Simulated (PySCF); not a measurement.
Species: C5H6O2SSi.
Structure used (GFN2-xTB), in Å, numbered top down from 1:
```
atom  x, y, z in Å
C1     2.522   -0.703    0.874
C2     1.750   -0.421   -0.162
Si3    0.196   -1.371   -0.627
S4    -1.260   -0.059   -1.641
C5    -1.755    1.057   -0.327
C6    -2.519    2.052   -0.714
O7    -3.185    2.908   -1.107
C8    -1.308    0.804    1.007
O9    -0.578   -0.118    1.309
H10    2.288   -1.509    1.548
H11    3.415   -0.141    1.101
H12    2.034    0.404   -0.808
H13    0.527   -2.082   -1.878
H14   -0.462   -2.325    0.248
H15   -1.670    1.512    1.766
```

Method used: PySCF 2.14.0, density-fitted response routines, TDDFT wB97X-D/def2-SVPD, vertical, gas phase, core orbitals frozen in the response.

Ground-to-excited transition dipoles (e·a0, same axes as the geometry; the sign carries no meaning), for the states with f of 0.002 or more among the lowest 8:

```csv
state,E (hartree),μx,μy,μz
S2,0.1570,0.447,-0.426,0.478
S4,0.1970,-0.167,0.022,-0.034
S5,0.2027,0.194,0.105,0.043
S6,0.2047,0.218,-0.283,0.119
S7,0.2109,0.356,-0.203,0.166
S8,0.2238,-0.312,0.167,-0.099
```

Q: Work out the oscillator strengths.

A: f = (2/3) ΔE |μ|² with ΔE in hartree (27.2114 eV).

```json
{"state": "S2", "|μ|² (au)": "0.610", "|μ| (D)": "1.99", "f": "0.064"}
{"state": "S4", "|μ|² (au)": "0.030", "|μ| (D)": "0.44", "f": "0.004"}
{"state": "S5", "|μ|² (au)": "0.050", "|μ| (D)": "0.57", "f": "0.007"}
{"state": "S6", "|μ|² (au)": "0.142", "|μ| (D)": "0.96", "f": "0.019"}
{"state": "S7", "|μ|² (au)": "0.196", "|μ| (D)": "1.12", "f": "0.027"}
{"state": "S8", "|μ|² (au)": "0.135", "|μ| (D)": "0.93", "f": "0.020"}
```

Q: Which bond between heavy atoms lies closest to the direction of the S2 transition dipole?

A: Si3–S4, at 11° from it; next C6–O7 at 19°.

Q: What angle do the transition dipoles of S7 and S8 make?

A: |cos θ| = |μa·μb| / (|μa| |μb|) = 0.99, so θ ≈ 7° (taken between 0 and 90°, since the signs are arbitrary).

Q: What peak molar absorption coefficient would the strongest computed level give as a lone Gaussian band 0.4 eV wide at half height?

A: ε(max) = 2.175×10⁸ f / FWHM, with the width in cm⁻¹. S2: 2.175×10⁸ × 0.0638 / 3226 ≈ 4300 L mol⁻¹ cm⁻¹.

One conformer stands for the species.

Time and hardware: the TDDFT wB97X-D/def2-SVPD run behind this (15 atoms in its input) took 75 s on one thread of Arm Neoverse V1, with a peak memory of 1.1 GiB. The host was shared with other jobs.
